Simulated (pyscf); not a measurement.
This saddle point was located with ωB97X-D3(BJ)/def2-SVP in PySCF.

```
Nb
O 1 1.7666
H 2 1.3134 1 71.15
O 3 1.3135 2 132.10 1 0.01
Cl 1 2.2963 2 113.46 3 -113.79
Cl 1 2.2966 2 113.59 3 113.85
```

Surface: singlet, charge 0. Lowest wavenumbers (cm⁻¹): 2031i, 107, 141, 165, 185.

Task: Name the species on either side of this saddle.

Result: O=Nb(OH)(Cl)–Cl (SMILES [O]=[Nb]([OH])([Cl])[Cl]) ⇌ O=Nb(OH)(Cl)–Cl (SMILES [O]=[Nb]([OH])([Cl])[Cl]), a hydrogen shift read from left to right: H–O broken and H–O formed. At ωB97M-D3(BJ)/def2-TZVP it lies +2.13 eV from the left side and +2.13 eV from the right (each side as separated species at their lowest minima found). At the saddle there is also a short H–Nb contact that neither side keeps, because the hydrogen passes between two oxygens bound to the same niobium, in a tight four-membered ring. This is the saddle that the search found; another between the same sides may lie lower. Elements past Kr carry the def2 core potentials, without spin-orbit coupling.
